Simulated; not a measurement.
**Energy profile**

The step: C₃H₉Al ([CH3][Al]([CH3])[CH3]) + H₂S → C₂H₇AlS ([CH3][Al]([CH3])[SH]) + CH₄; bonds formed: C2–H5; dative contacts that become bonds: Al1–S6; bonds broken: Al1–C2, H5–S6 (atoms numbered as in the saddle structure below).

Al1  (-0.073, -0.209, -0.211)
C2  (0.745, 1.417, 0.817)
C3  (0.912, -0.521, -1.870)
C4  (-2.015, -0.279, 0.004)
H5  (0.984, -0.067, 1.317)
S6  (0.979, -1.620, 1.493)
H7  (0.256, 2.093, 0.097)
H8  (0.383, 1.726, 1.800)
H9  (1.814, 1.628, 0.745)
H10  (0.631, -1.472, -2.331)
H11  (0.710, 0.266, -2.605)
H12  (1.994, -0.542, -1.708)
H13  (-2.512, 0.423, -0.674)
H14  (-2.332, -0.025, 1.020)
H15  (-2.407, -1.275, -0.224)
H16  (-0.069, -1.541, 2.330)
(Å)

Electronic energies by CCSD(T) at an estimated basis limit (MP2 extrapolated from triple and quadruple zeta, plus CCSD(T) − MP2 in triple zeta), on PBE0-D4/def2-TZVP structures; C3H11AlS, singlet; no counterpoise correction. Basis: def2-TZVPP and def2-QZVPP; cores frozen in the correlated methods. Extrapolation: Hartree–Fock as exp(−7.88 √X), correlation as X^−2.97.

(1) Give the profile in eV, counted from the separated reactants. (To be estimated.)

No T1 diagnostic of these runs exceeds 0.011.

## Answers

(1) Computed:
```
                                                                                                                                               point      eV
separated: C3H9Al (linked as [CH3][Al]([CH3])[CH3]; Al1, C2, C3, C4, H7, H8, H9, H10, H11, H12, H13, H14, H15; singlet) + H2S (H5, S6, H16; singlet)   0.000
                                                                                                                                     start structure  -0.465
                                                                                                                                              saddle   0.228
                                                                                                                                       end structure  -1.491
separated: C2H7AlS (linked as [CH3][Al]([CH3])[SH]; Al1, C3, C4, S6, H10, H11, H12, H13, H14, H15, H16; singlet) + CH4 (C2, H5, H7, H8, H9; singlet)  -1.392
```

Exchanges of this kind with a chalcogen hydride build sulfide and selenide films.

For scale, one of the runs: CCSD(T)/def2-TZVPP, 331 basis functions, launched by `dft run in.yaml --threads 8 --pin off --events-out ev --progress --plain --max-ram 19148MiB`. Time: 5 min of wall clock on 8 CPU threads of an Arm Neoverse V1; the host was shared. Peak host memory: 14 GiB.
